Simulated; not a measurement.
Reactions of CH8AlNOSi, SMILES `[NH2][Al]([OH])[CH2][SiH3]`.

Isolated molecules relaxed with PBE0-D4/def2-TZVP; ΔE leaves out vibrations. CCSD(T)/CBS is the MP2 limit (def2-TZVPP, def2-QZVPP) plus CCSD(T) − MP2 in def2-TZVPP, frozen cores. This one scheme is used for every species, atoms too. Functionals use def2-TZVPP. No spin–orbit coupling; open shells (•) take unrestricted orbitals. Spin–orbit coupling would lower the free atoms: a little for Al, C, O, Si. Bonds to Se are less sure, by a few kJ/mol each and by 10 to 20 or more in all where they break to atoms, as the def2 sets lack core-valence functions. Scalar relativity is left out up to krypton. One conformer a species, not always the lowest.

```json
{"reaction": "`[NH2][Al]([OH])[CH2][SiH3]` + H–F → `[NH2][Al]([OH])[F]` + `C[SiH3]`", "PBE0-D4 (kJ/mol)": "-160", "B2PLYP (kJ/mol)": "-179", "HF/CBS(def2) (kJ/mol)": "-197", "CCSD(T)/CBS(def2) (kJ/mol)": "-167"}
{"reaction": "`[NH2][Al]([OH])[CH2][SiH3]` → Al• + C• + 8 H• + N• + O• + Si•", "PBE0-D4 (kJ/mol)": "4517", "B2PLYP (kJ/mol)": "4508", "HF/CBS(def2) (kJ/mol)": "3332", "CCSD(T)/CBS(def2) (kJ/mol)": "4575"}
{"reaction": "`[NH2][Al]([OH])[CH2][SiH3]` + HCl → `[NH2][Al]([Cl])[CH2][SiH3]` + H₂O", "PBE0-D4 (kJ/mol)": "-40", "B2PLYP (kJ/mol)": "-31", "HF/CBS(def2) (kJ/mol)": "-37", "CCSD(T)/CBS(def2) (kJ/mol)": "-37"}
{"reaction": "`[NH2][Al]([OH])[CH2][SiH3]` + H₂ → `[CH3][Al]([NH2])[OH]` + SiH₄", "PBE0-D4 (kJ/mol)": "-10", "B2PLYP (kJ/mol)": "-19", "HF/CBS(def2) (kJ/mol)": "-36", "CCSD(T)/CBS(def2) (kJ/mol)": "-10"}
{"reaction": "`[NH2][Al]([OH])[CH2][SiH3]` + `[AlH2][SeH]` → `[AlH2][Se][SiH3]` + `[CH3][Al]([NH2])[OH]`", "PBE0-D4 (kJ/mol)": "-56", "B2PLYP (kJ/mol)": "-54", "HF/CBS(def2) (kJ/mol)": "-56", "CCSD(T)/CBS(def2) (kJ/mol)": "-56"}
{"reaction": "`[NH2][Al]([OH])[CH2][SiH3]` + `C=N` → `C=[N][Al]([NH2])[OH]` + `C[SiH3]`", "PBE0-D4 (kJ/mol)": "-42", "B2PLYP (kJ/mol)": "-52", "HF/CBS(def2) (kJ/mol)": "-63", "CCSD(T)/CBS(def2) (kJ/mol)": "-43"}
{"reaction": "`[NH2][Al]([OH])[CH2][SiH3]` + `C=NCO` → `C=NCO[SiH3]` + `[CH3][Al]([NH2])[OH]`", "PBE0-D4 (kJ/mol)": "-72", "B2PLYP (kJ/mol)": "-85", "HF/CBS(def2) (kJ/mol)": "-96", "CCSD(T)/CBS(def2) (kJ/mol)": "-79"}
{"reaction": "`[NH2][Al]([OH])[CH2][SiH3]` + `OB(O)[SiH3]` → `OB([SiH3])O[SiH3]` + `[CH3][Al]([NH2])[OH]`", "PBE0-D4 (kJ/mol)": "-81", "B2PLYP (kJ/mol)": "-93", "HF/CBS(def2) (kJ/mol)": "-108", "CCSD(T)/CBS(def2) (kJ/mol)": "-90"}
{"reaction": "`[NH2][Al]([OH])[CH2][SiH3]` + `C=CS` → `C=CSC[SiH3]` + `[NH2][AlH][OH]`", "PBE0-D4 (kJ/mol)": "62", "B2PLYP (kJ/mol)": "63", "HF/CBS(def2) (kJ/mol)": "63", "CCSD(T)/CBS(def2) (kJ/mol)": "62"}
{"reaction": "`[NH2][Al]([OH])[CH2][SiH3]` + H₂ → `[NH2][AlH][CH2][SiH3]` + H₂O", "PBE0-D4 (kJ/mol)": "109", "B2PLYP (kJ/mol)": "118", "HF/CBS(def2) (kJ/mol)": "107", "CCSD(T)/CBS(def2) (kJ/mol)": "116"}
```

Largest T1 diagnostic: 0.018, for Al•.

Wall-clock times of runs on species here (2 to 13 atoms): PBE0-D4/def2-TZVPP single point (22 runs), 0.05 to 4.8 s each on 2 to 4 threads; CCSD(T)/def2-QZVPP single point (8 runs), 0.15 s to 5.6 min each on 2 to 4 threads, plus one NVIDIA H100 GPU for one of the runs; PBE0-D4/def2-TZVP relaxation (22 runs), 0.15 s to 1.9 min each on 2 to 4 threads; MP2/def2-QZVPP single point (13 runs), 6.5 to 37 s each on 2 to 4 threads; PBE0-D4/def2-TZVP vibrational analysis (17 runs), 0.15 s to 3.4 min each on 2 to 4 threads; CCSD(T)/def2-TZVPP single point (22 runs), 0.1 s to 4.3 min each on 2 to 4 threads. They ran on various AMD EPYC, Arm Neoverse and Intel Xeon processors (where recorded). Some hosts and some GPUs were shared with other jobs. The program was a development build.
